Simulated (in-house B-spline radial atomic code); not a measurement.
## Binding energies in the polonium ion Po⁵⁺

NIST's tabulated ground configuration is [Xe] 4f14 5d10 6s1; each binding energy is the energy of the ion with one electron taken from that subshell, relaxed, less that of the parent. All numbers are computed (Dirac-Hartree-Fock, average of configuration; Fermi nucleus of rms radius 5.5628 fm) with an all-electron radial atomic-structure program (B-spline basis), not measured. Energies include first-order Breit, QED and recoil terms.

```csv
subshell,X-ray name,binding energy (eV),-ε (eV),relaxation (eV)
2p1/2,L2,16304,16435.2,61.4
2p3/2,L3,13875.9,13975.2,56.9
3p1/2,M2,3915.3,3961.2,32.1
3p3/2,M3,3364.3,3401.8,29.6
3d5/2,M5,2746.6,2782.2,32.1
4p1/2,N2,924.1,939.5,12.4
4p3/2,N3,786.4,798.9,11.0
4d3/2,N4,564.9,576.6,11.0
4d5/2,N5,539.2,550.1,10.6
4f5/2,N6,248.7,259.2,10.8
4f7/2,N7,242.9,253.1,10.6
5p1/2,O2,198,201.1,2.6
5p3/2,O3,170.8,173.2,2.1
5d3/2,O4,97.08,98.65,1.54
5d5/2,O5,93.55,94.92,1.40
6s,P1,69.05,69.42,0.24
```

Relaxation = -ε minus the binding energy without Breit, QED and recoil terms.

Emission lines follow as differences of binding energies, with λ = 12398.42 eV·Å / E:

| line | holes | energy (eV) | wavelength (Å) |
| --- | --- | --- | --- |
| L3-M5 | 2p3/2 → 3d5/2 | 11129.3 | 1.114 |
| L2-N4 | 2p1/2 → 4d3/2 | 15739.1 | 0.78775 |
| M5-N7 | 3d5/2 → 4f7/2 | 2503.7 | 4.952 |

(1) What does it cost to remove both a 5d5/2 and a 6s electron?

(2) What does it cost to remove both a 4p1/2 and a 4f7/2 electron?

(3) What does it cost to remove both a 3d5/2 and a 5d3/2 electron?

Answers

(1) 176.84 eV, which is 14.23 eV more than the two single binding energies together.

(2) 1205.1 eV, which is 38.14 eV more than the two single binding energies together.

(3) 2865.7 eV, which is 22.05 eV more than the two single binding energies together.

Cost: 36 timed runs behind this took 1.2 to 1.8 s of wall time each (median 1.2 s), on one thread (processor not recorded).
